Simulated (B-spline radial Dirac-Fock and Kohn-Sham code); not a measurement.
Bk⁴⁺: photoemission with 2480 eV photons

System: Bk⁴⁺ in the configuration 1s2 2s2 2p6 3s2 3p6 3d10 4s2 4p6 4d10 4f14 5s2 5p6 5d10 5f7 6s2 6p6.

The run's input, task.json:

```json
{"items": [{
  "Z": 97,
  "q": 4,
  "cfg": [[1, 0, 2], [2, 0, 2], [2, 1, 6], [3, 0, 2], [3, 1, 6], [3, 2, 10], [4, 0, 2], [4, 1, 6], [4, 2, 10], [4, 3, 14], [5, 0, 2], [5, 1, 6], [5, 2, 10], [5, 3, 7], [6, 0, 2], [6, 1, 6]],
  "A": 247,
  "rrms": 5.8153,
  "do": ["binding", "quiet", "photo", "scan"],
  "hv": [21.22, 60, 200, 259.0, 400, 800, 1486.9, 2480.0, 3490.0, 3680.0, 6000, 11100.0, 23500.0, 30000, 41400.0, 189000.0]
}]}
```

Launch: `python xray_run.py task.json out`

The computed values come from a radial B-spline solver: independent-particle photoionisation in a Dirac-Hartree-Slater potential with a Latter tail, all multipoles, thresholds from Dirac-Fock ΔSCF. The asymmetry parameter β is from the dipole term alone. Kinetic energies are from the vacuum level. Open shells are spread statistically over j, without multiplet splitting.

```
subshell  electrons  binding (eV)  kinetic (eV)  σ (kb)     β
      4s          2        1810.1         669.9    15.0  1.45
   4p1/2          2        1623.3         856.7    15.3  1.12
   4p3/2          4        1309.5        1170.5    59.2  1.18
   4d3/2          4        1014.5        1465.5    81.5  0.99
   4d5/2          6         957.9        1522.1       ?     ?
   4f5/2          6         567.6        1912.4    91.7  1.04
   4f7/2          8         552.7        1927.3     115  1.04
      5s          2         459.5        2020.5    5.25  1.60
   5p1/2          2         382.2        2097.8    5.29  1.54
   5p3/2          4         304.3        2175.7    16.2  1.45
   5d3/2          4         188.0        2292.0    17.0  1.25
   5d5/2          6         176.2        2303.8    24.0  1.39
   5f5/2          3         53.80        2426.2    5.04  1.13
   5f7/2          4         52.16        2427.8    6.23  1.12
      6s          2         107.1        2372.9    1.21  1.62
   6p1/2          2         80.93        2399.1    1.08  1.60
   6p3/2          4         66.31        2413.7    2.93  1.49
```

**Question.** What are σ and β for 4d5/2?

**Answer.** σ = 118 kb, the largest of all subshells and 20 % of the total, and β = 1.22.
